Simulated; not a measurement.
The gradient vanishes at this geometry of Sb2F2.

```xyz
4

Sb    -0.2151     0.0000    -1.3039
Sb     0.2150     0.0000     1.3033
F     -1.6701     0.0000     1.7328
F      1.6703     0.0000    -1.7322
```
Charge 0, spin multiplicity 1.

Problem. Is this stationary point a minimum or a saddle point for PBE0-D3(BJ)/def2-TZVP with def2 ECPs, restricted? Give the evidence from the Hessian.

Solution. Minimum. Modes (cm⁻¹): 72, 113, 146, 251, 592, 593. The finite-difference Hessian keeps the D3 coordination weights fixed. Spin–orbit coupling is left out, which matters for heavy atoms. The multiplicity was held at 1; other spin states were not compared, and one may lie lower.
